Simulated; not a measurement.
Relaxation of a periodic cell of 14 atoms, LiH₈ClO₄ (contents 4 H2O + 1 Li + 1 Cl, density as packed 0.89 g/cm³ with natural masses), to a largest force component of 0.3 eV/Å in at most 15 steps.

Theory: DFT PBE-D3(BJ), scalar-relativistic, plane waves, PAW. Settings: cutoff 420 eV, k mesh 1x1x1, fermi-dirac smearing 0.02 eV, no spin polarisation.

```xyz
14
Lattice="5.9740 0.0000 0.0000 0.0000 5.9740 0.0000 0.0000 0.0000 5.9740" Properties=species:S:1:pos:R:3
O 4.401 3.067 3.942
H 4.065 2.303 3.452
H 4.771 3.642 3.256
O 4.392 5.898 6.053
H 5.251 6.321 5.906
H 4.189 5.479 5.204
O 2.042 2.914 0.641
H 1.888 3.793 0.265
H 1.933 2.314 -0.112
O 1.360 0.241 0.402
H 0.899 1.044 0.685
H 1.927 0.017 1.155
Li 0.055 0.573 3.440
Cl 5.065 3.378 0.951
```

Task: Where does it end, and by what steps?

Result: The run ended unconverged. Limits of this set-up: coarse k mesh. After 14 steps the energy has fallen by 5.753 eV; Cl14 moved furthest, 1.93 Å. Joined: O1–Li13, O4–Li13, Li13–Cl14.

```tsv
step	energy less start (eV)	largest force component (eV/Å)	accepted
0	0.0000	1.556	yes
1	-0.7536	1.628	yes
2	-1.4450	2.788	yes
3	-2.2036	2.477	yes
4	-2.9417	1.965	yes
5	-3.4333	1.001	yes
6	-3.7561	1.446	yes
7	-4.0954	1.729	yes
8	-4.5083	1.485	yes
9	-4.8872	1.178	yes
10	-5.2148	0.847	yes
11	-5.4071	0.406	yes
12	-5.5189	0.619	yes
13	-5.6564	0.741	yes
14	-5.7530	0.613	yes
```

```xyz
14
Lattice="5.9740 0.0000 0.0000 0.0000 5.9740 0.0000 0.0000 0.0000 5.9740" Properties=species:S:1:pos:R:3
O 4.113 2.110 3.320
H 3.387 2.253 2.674
H 4.724 2.870 3.058
O 5.014 5.899 5.006
H 5.412 6.424 5.750
H 5.108 4.962 5.279
O 2.385 2.739 0.647
H 1.813 3.518 0.826
H 2.752 2.829 -0.254
O 0.385 0.973 1.171
H 1.156 1.555 0.943
H 0.736 0.068 1.322
Li -0.773 0.506 3.133
Cl 6.026 4.276 2.366
```

The run took 8.1 s on 1 thread of AMD EPYC 9R45 96-Core Processor (Zen 5), with other jobs on the host, peak memory 0.36 GiB.
